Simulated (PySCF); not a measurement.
# Quadrupole couplings in `[H][Sb]([CH3])[CH3]`, C₂H₇Sb

Geometry (Å), atoms numbered from 1 in this order:
```xyz
10

Sb   -0.3292   -0.6197    1.1227
C     1.5068   -0.6208   -0.0417
H     2.1014    0.2619    0.2334
H     1.2858   -0.5923   -1.1168
H     2.0920   -1.5219    0.1893
C    -1.2476    1.0022    0.0035
H    -2.3314    1.0090    0.1842
H    -1.0586    0.8850   -1.0725
H    -0.8274    1.9585    0.3463
H    -1.0672   -1.8388    0.1561
```

Method: field gradients with picture change at PBE0/pcSseg-1 (x2c-TZVPall-2c with s functions decontracted on Sb), spin–orbit X2C-1e with SNSO screening, isolated molecule, finite nuclei, PBE0-D3(BJ)/def2-SVP geometry; PySCF 2.14 with density-fitted X2C routines.

Quadrupole moments (barn): 121Sb -0.543.

Q: Give Vzz, the asymmetry η and eQq/h.

A: 
```
nucleus  atoms  Vzz (au)     η  eQq/h (MHz)
  121Sb    Sb1    -4.242  0.01        541.2
```

Q: Where would the pure NQR of 121Sb at Sb1 lie?

A: I = 5/2 and η near 0: ν(±1/2 ↔ ±3/2) = 3/20 |eQq/h| = 81 MHz and ν(±3/2 ↔ ±5/2) = 162 MHz, for the free molecule; solids mostly lie some per cent lower.

Q: What do the heavy atoms' gradients become without picture change?

A: 
```
atoms  with picture change  without
  Sb1               -4.242   -4.600
```

Vzz in au. Without picture change the untransformed operator acts on decoupled orbitals, whose amplitude near the nucleus is too large.

The PySCF run behind this (10 atoms in its input) took 82 s (wall time) on one thread of Arm Neoverse V2, with a peak memory of 1.1 GiB. The host was shared, so the time is rough.
